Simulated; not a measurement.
Species: Ac XXV. Configuration: [Kr] 4d10 4f14 5s2 5p3.

Calculated with a radial shooting solver on a logarithmic mesh with Libxc functionals: scalar-relativistic Kohn-Sham, r2SCAN, spin-polarised, spherical densities, finite nucleus; open shells are filled with parallel spins first (spin-orbit coupling, left out, can overturn this in heavy ions); meta-GGA in the generalised Kohn-Sham scheme; Fermi nuclear charge, rms radius 5.6697 fm.

Energy parts (Ry):
part                        energy
total                  -50932.9498
kinetic                 59131.9391
electron-nucleus      -125395.4648
Hartree                 16176.1081
exchange-correlation     -845.5321

Orbitals (lengths in bohr, moments of r in powers of bohr; <r^-3> diverges for s and p1/2; r(max) is where P^2 peaks; r(90%) holds 90 % of the orbital's charge):
orbital  occ.  eigenvalue (Ry)  <r^-3>    r(max)  r(90%)      <r^2>
1s up       1        -7917.290       -  0.008616  0.0265  0.0002873
1s down     1        -7917.189       -  0.008616  0.0265  0.0002873
2s up       1        -1500.036       -   0.05078  0.0939   0.004308
2s down     1        -1500.013       -   0.05078  0.0939   0.004308
2p up       3        -1267.213   41350   0.04301  0.0909   0.003789
2p down     3        -1267.152   41350   0.04302  0.0909   0.003789
3s up       1        -407.1190       -    0.1433   0.228    0.02752
3s down     1        -407.0847       -    0.1433   0.228    0.02752
3p up       3        -341.6206    9944    0.1452   0.237    0.02916
3p down     3        -341.5749    9941    0.1452   0.237    0.02916
3d up       5        -281.7353    1135    0.1187   0.223    0.02424
3d down     5        -281.6840    1135    0.1187   0.223    0.02424
4s up       1        -132.9245       -    0.3194   0.480     0.1273
4s down     1        -132.8279       -    0.3196   0.480     0.1273
4p up       3        -111.2777    2597    0.3393   0.518     0.1466
4p down     3        -111.1845    2595    0.3394   0.518     0.1463
4d up       5        -88.38315   270.8    0.3423   0.550     0.1593
4d down     5        -88.27346   271.2    0.3424   0.548     0.1587
4f up       7        -63.83925   60.40    0.2990   0.568     0.1577
4f down     7        -63.71354   60.65    0.2989   0.565     0.1565
5s up       1        -58.14260       -    0.6514   0.932     0.4963
5s down     1        -57.36993       -    0.6488   0.929     0.4926
5p up       3        -50.63659   747.6    0.7073    1.01     0.5835
5p down     0        -49.84488   752.4    0.7060    1.01     0.5835

The highest occupied level is 5p up at -688.95 eV. Summed over all electrons, <r^2> = 8.166 bohr^2, which gives a Langevin (diamagnetic) susceptibility term of -6.47 x 10^-6 cm^3/mol. The spin density at the nucleus is -81.3 e/bohr^3 (1s -37.2, 2s 16.8, 3s 27.3, 4s 31.2, 5s -119.3). Spin moment in Bohr magnetons: 3. The electron density at the nucleus is 5.309e+06 e/bohr^3 (large components only). The density falls to 0.001 e/bohr^3 at r = 1.56 bohr.

Run time: the run behind this took 0.21 s (wall time) on one thread (processor not recorded).
